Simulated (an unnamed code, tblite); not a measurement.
Forces on the cluster In₃N₄⁻ at its B3LYP-D4/def2-SVPD geometry. The state is a singlet with charge -1.

In the def2 sets In takes a core potential; there is no spin–orbit coupling. The xTB rows come from tblite. Another isomer (singlet) lies 0.90 eV lower at PBE0-D4/def2-TZVPD; other spin states weren't run for this one.

GFN1-xTB (tblite), largest force 0.24 eV/Å:

```xyz
7
positions Å, forces eV/Å
In    2.416   -0.860   -0.719    0.222   -0.079   -0.066
In   -1.948   -1.751    0.482   -0.179   -0.161    0.044
In   -0.468    2.612    0.235   -0.042    0.240    0.021
N     0.971    0.873   -0.240    0.040    0.037   -0.010
N     0.000    0.000    0.001    0.001    0.000    0.000
N    -1.204    0.429    0.359   -0.051    0.017    0.015
N     0.233   -1.302   -0.117    0.010   -0.054   -0.005
```

GFN2-xTB (tblite), largest force 1.23 eV/Å:

```
In -0.778 0.277 0.232
In 0.627 0.564 -0.155
In 0.151 -0.841 -0.075
N -0.903 -0.810 0.223
N 0.001 0.000 -0.002
N 1.117 -0.398 -0.333
N -0.217 1.209 0.109
```

PBE-D4/def2-TZVPD (unnamed code), largest force 0.45 eV/Å:

```
In -0.132 0.047 0.039
In 0.106 0.096 -0.026
In 0.026 -0.142 -0.013
N 0.326 0.294 -0.081
N 0.002 0.000 -0.001
N -0.406 0.144 0.120
N 0.078 -0.438 -0.040
```

Wall times with 7 atoms in the input: PBE-D4/def2-TZVPD single point in the unnamed code, 3.4 s on 4 threads, on Intel Xeon 6975P-C. Each time covers all that its run computed. The hosts were shared with other jobs. The unnamed code was a development build.
